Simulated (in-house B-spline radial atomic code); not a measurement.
# The francium ion Fr²⁺: [Ar] (3d3/2)3 (3d5/2)6 4s2 4p6 4d10 4f14 5s2 (5p1/2)2 (5p3/2)3 5d10 6s2 6p6 7s1 (with a hole in an inner shell)

All numbers are computed (Dirac-Kohn-Sham PBE0, spherical fractional occupations; Fermi nucleus of rms radius 5.6951 fm) with a radial B-spline atomic code at the basis-set limit, not measured.

Screening seen three ways: the hydrogenic charge with the same mean radius, Z_r = [3n² - l(l+1)]/(2<r>), the one with the same energy, Z_e = n√(-2ε), and Slater's rules. Values are occupation-weighted means over j. An effective charge above Z reflects the relativistic contraction of the inner shells.

| shell | electrons | ε (eV) | <r> (bohr) | Z_r | Z_e | Slater |
| --- | --- | --- | --- | --- | --- | --- |
| 1s | 2 | -101430 | 0.0148 | 101.32 | 86.34 | 86.70 |
| 2s | 2 | -18701 | 0.06145 | 97.63 | 74.15 | 82.85 |
| 2p | 6 | -16068 | 0.05646 | 88.56 | 68.73 | 82.85 |
| 3s | 2 | -4702.3 | 0.1593 | 84.76 | 55.77 | 75.75 |
| 3p | 6 | -3942.9 | 0.1614 | 77.44 | 51.07 | 75.75 |
| 3d | 9 | -3120.8 | 0.1479 | 71.00 | 45.44 | 66.20 |
| 4s | 2 | -1187.5 | 0.3474 | 69.09 | 37.37 | 60.10 |
| 4p | 6 | -932.6 | 0.3694 | 62.26 | 33.12 | 60.10 |
| 4d | 10 | -628.46 | 0.3857 | 54.45 | 27.19 | 48.85 |
| 4f | 14 | -311.67 | 0.3865 | 46.57 | 19.14 | 37.45 |
| 5s | 2 | -269.81 | 0.7374 | 50.86 | 22.27 | 30.70 |
| 5p | 5 | -192.84 | 0.8176 | 44.64 | 18.82 | 30.70 |
| 5d | 10 | -95.459 | 0.9821 | 35.13 | 13.24 | 17.85 |
| 6s | 2 | -55.456 | 1.64 | 32.93 | 12.11 | 11.10 |
| 6p | 6 | -35.426 | 1.965 | 26.98 | 9.68 | 11.10 |
| 7s | 1 | -14.268 | 3.821 | 19.24 | 7.17 | 4.20 |

The least bound orbital is 7s1/2 at -14.27 eV, and it is also the most diffuse (<r> = 3.821 bohr). The part-filled 3d shell lies below the filled 6p shell in orbital energy.

For the 1s electron the small component carries 11.2 % of the norm, the zero-frequency Breit interaction raises the level by 421.2 eV, self-energy by 280.3 eV, and vacuum polarisation lowers it by 64.58 eV.

Caution: exact exchange at fractional occupations of open shells leaves self-interaction of up to several eV.

Cost: the run behind this took 1.4 s of wall time on one thread (processor not recorded).
